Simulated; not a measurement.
Results of a calculation; reference values are marked as such.
Rf4+, configuration [Rn] 5f14.

Code: a radial shooting solver on a logarithmic mesh with Libxc functionals. Model: Dirac Kohn-Sham, PBEsol, spin-unpolarised, spherical densities, point nucleus.

Energy parts (hartree):
| part | energy |
|---|---|
| total | -38767.1974 |
| kinetic | 52018.4661 |
| electron-nucleus | -104199.9014 |
| Hartree | 14010.9975 |
| exchange-correlation | -596.7595 |

Orbitals (lengths in bohr, moments of r in powers of bohr; r(90%) holds 90 % of the orbital's charge):
| orbital | occ. | eigenvalue (hartree) | <r^2> | <r^4> | <r> | r(90%) |
|---|---|---|---|---|---|---|
| 1s1/2 | 2 | -5798.132 | 0.0001799 | 9.762e-08 | 0.01119 | 0.0211 |
| 2s1/2 | 2 | -1138.632 | 0.002596 | 0.00001236 | 0.04610 | 0.0739 |
| 2p1/2 | 2 | -1101.128 | 0.001734 | 6.783e-06 | 0.03660 | 0.0632 |
| 2p3/2 | 4 | -836.2830 | 0.002889 | 0.00001647 | 0.04864 | 0.0792 |
| 3s1/2 | 2 | -299.1919 | 0.01697 | 0.0004412 | 0.1211 | 0.180 |
| 3p1/2 | 2 | -282.3678 | 0.01505 | 0.0003660 | 0.1130 | 0.172 |
| 3p3/2 | 4 | -219.4015 | 0.02106 | 0.0006952 | 0.1345 | 0.202 |
| 3d3/2 | 4 | -194.5385 | 0.01555 | 0.0004257 | 0.1151 | 0.179 |
| 3d5/2 | 6 | -182.8776 | 0.01710 | 0.0005054 | 0.1211 | 0.187 |
| 4s1/2 | 2 | -82.53492 | 0.07697 | 0.008477 | 0.2607 | 0.374 |
| 4p1/2 | 2 | -74.73909 | 0.07569 | 0.008388 | 0.2575 | 0.374 |
| 4p3/2 | 4 | -57.34312 | 0.1008 | 0.01471 | 0.2978 | 0.429 |
| 4d3/2 | 4 | -45.53836 | 0.09717 | 0.01440 | 0.2904 | 0.429 |
| 4d5/2 | 6 | -42.53870 | 0.1046 | 0.01662 | 0.3017 | 0.445 |
| 4f5/2 | 6 | -26.98161 | 0.09262 | 0.01471 | 0.2827 | 0.433 |
| 4f7/2 | 8 | -26.12922 | 0.09598 | 0.01573 | 0.2880 | 0.440 |
| 5s1/2 | 2 | -20.63437 | 0.3083 | 0.1326 | 0.5248 | 0.740 |
| 5p1/2 | 2 | -17.35640 | 0.3264 | 0.1510 | 0.5387 | 0.765 |
| 5p3/2 | 4 | -12.68472 | 0.4352 | 0.2691 | 0.6224 | 0.884 |
| 5d3/2 | 4 | -8.01684 | 0.5149 | 0.3958 | 0.6733 | 0.976 |
| 5d5/2 | 6 | -7.33742 | 0.5581 | 0.4663 | 0.7010 | 1.02 |
| 6s1/2 | 2 | -4.25717 | 1.442 | 2.964 | 1.137 | 1.61 |
| 6p1/2 | 2 | -3.23643 | 1.742 | 4.434 | 1.247 | 1.79 |
| 6p3/2 | 4 | -2.45431 | 2.486 | 9.030 | 1.490 | 2.14 |
| 5f5/2 | 6 | -2.11064 | 1.010 | 1.931 | 0.9198 | 1.44 |
| 5f7/2 | 8 | -1.99989 | 1.072 | 2.196 | 0.9467 | 1.48 |

The highest occupied level is 5f7/2 at -54.420 eV. The density falls to 0.001 e/bohr^3 at r = 3.06 bohr. For comparison, the ionisation energy in NIST's Atomic Spectra Database is 64 eV (theoretical). In exact Kohn-Sham theory the highest level is minus the ionisation energy, but local and semilocal functionals leave it too shallow, through self-interaction and a potential that decays too fast; potentials with the right tail come closer. Summed over all electrons, <r^2> = 42.75 bohr^2, which gives a Langevin (diamagnetic) susceptibility term of -33.9 x 10^-6 cm^3/mol.

Timing: the calculation behind this needed 0.23 s on one thread (processor not recorded).
